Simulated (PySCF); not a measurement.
Excitations are Tamm–Dancoff values on a coarser integration grid. The basis has no diffuse functions, so Rydberg states are missing or too high.

Cartesian coordinates (Å):
```xyz
7

C     -0.9616     0.1674    -0.0007
S      0.3038    -0.7341    -0.9616
C      1.6755    -0.3391    -0.0656
N      2.6504    -0.0864     0.5317
H     -0.7522     1.2422    -0.0101
H     -1.0071    -0.2171     1.0235
H     -1.9088    -0.0329    -0.5172
```
Charge 0, spin multiplicity 1.

What is the computed S1 excitation (TDA), dipole moment, T1 excitation (TDA), LUMO, HOMO–LUMO gap, S1–T1 gap (TDA), total energy and HOMO (PBE-D3(BJ)/def2-TZVP run with PySCF)?


| Quantity | Result |
|---|---|
| S1 excitation (TDA) | 4.64 eV |
| dipole moment | 4.24 D |
| T1 excitation (TDA) | 4.24 eV |
| LUMO | -1.94 eV |
| HOMO–LUMO gap | 4.50 eV |
| S1–T1 gap (TDA) | 0.40 eV |
| total energy | -530.6702 Ha |
| HOMO | -6.45 eV |
